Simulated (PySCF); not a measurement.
**Computed properties of Al2(mu-Me)2(H)4 (C2H10Al2), SMILES [CH3][AlH2].[CH3][AlH2] (of the two monomers; the molecule is their bridged dimer), neutral, multiplicity 1**

Al2(mu-Me)2(H)4 (C₂H₁₀Al₂), SMILES [AlH2][CH3].[CH3][AlH2] (of the two monomers; the molecule is their bridged dimer), neutral, multiplicity 1. Geometry optimised at ωB97X-D3(BJ)/def2-SVP. The isomer is the one that the SMILES or the coordinates give; other isomers of the formula were not compared. Other conformers were not sampled. All values are computed for the isolated molecule unless a solvent is named; none is compared with measurement here.

**Structure.** The optimised structure has C2v symmetry. All 36 harmonic modes at ωB97X-D3(BJ)/def2-SVP (PySCF) are real, so it is a minimum.

**Vibrations.** The strongest infrared lines (harmonic, unscaled, degenerate partners summed) lie at 756 cm⁻¹ (469 km/mol, H 82 %, C 10 %, Al 9 %), 747 cm⁻¹ (408 km/mol, H 96 %), 1962 cm⁻¹ (344 km/mol, H 96 %). The softest mode is at 118 cm⁻¹ and the zero-point energy is 64.4 kcal/mol.

**Electronic structure.** M06-2X/def2-TZVP (PySCF) places the frontier levels at -9.35 and 0.49 eV, a gap of 9.84 eV, and gives a dipole moment of 0.60 D and a mean polarisability of 79.7 bohr³.

**Excitations.** TDDFT-PBE0/def2-SVPD (PySCF) has S1 at 6.86 eV (181 nm, f = 0.000, dark); the most intense of the 10 singlets computed lies at 7.88 eV (f = 0.26). T1 (TDA) is at 6.49 eV. No vertical singlet excitation falls in the visible range (under 3.1 eV).

**NMR.** GIAO shifts at PBE0/pcSseg-1 (PySCF) (non-relativistic, atoms alike by connectivity averaged): ¹³C at -11.1 ppm against TMS; ¹H from 0.8 to 4.3 ppm against TMS.
